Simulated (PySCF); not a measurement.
C6H9O (SMILES O=C1CC[CH]CC1), doublet, geometry from GFN2-xTB, with bond 1-2 at 1.3 times its length.

Here is a job for PySCF.
```python
from pyscf import gto, scf, dft

mol = gto.M(
    atom='''
O    -2.667322    0.187775    0.373561
C    -1.118539    0.078743    0.156653
C    -0.193762    1.266530    0.280114
C     1.069283    1.126461   -0.572151
C     1.786051   -0.125735   -0.250138
C     1.019617   -1.273516    0.279598
C    -0.435094   -1.222260   -0.192042
H    -0.745572    2.175386    0.034013
H     0.089505    1.330912    1.335163
H     1.721873    1.991766   -0.421300
H     0.774488    1.147725   -1.633947
H     2.847327   -0.200447   -0.398771
H     1.480756   -2.217226   -0.027232
H     1.026318   -1.274498    1.381742
H    -1.018054   -2.051230    0.212985
H    -0.462696   -1.304640   -1.282897
''',
    basis='sto-3g',
    charge=0,
    spin=1,
    verbose=4,
)

mf = dft.UKS(mol)
mf.xc = 'pbe0'
mf.kernel()
```

Q: Estimate the number of basis functions that PBE0/STO-3G (PySCF) returns for this input.

A: 44

Q: Give the nuclear repulsion energy at the level PBE0/STO-3G.

A: 290.4351 Eh

Q: What is the computed total energy (PBE0/STO-3G)?

A: -304.9469 Eh

Q: Estimate the Mulliken (on the basis functions themselves) charges in atom order that PBE0/STO-3G returns for this input.

A: O1 -0.15, C2 0.07, C3 -0.17, C4 -0.16, C5 -0.06, C6 -0.16, C7 -0.17, H8 0.10, H9 0.10, H10 0.09, H11 0.08, H12 0.07, H13 0.09, H14 0.08, H15 0.10, H16 0.10

Q: What dipole moment does PBE0/STO-3G give?

A: 2.31 D

These values belong to the state on which the SCF converged, which isn't shown to be the lowest.

Q: Roughly what does it cost on one core?

A: about 13 core-seconds (a rough figure).
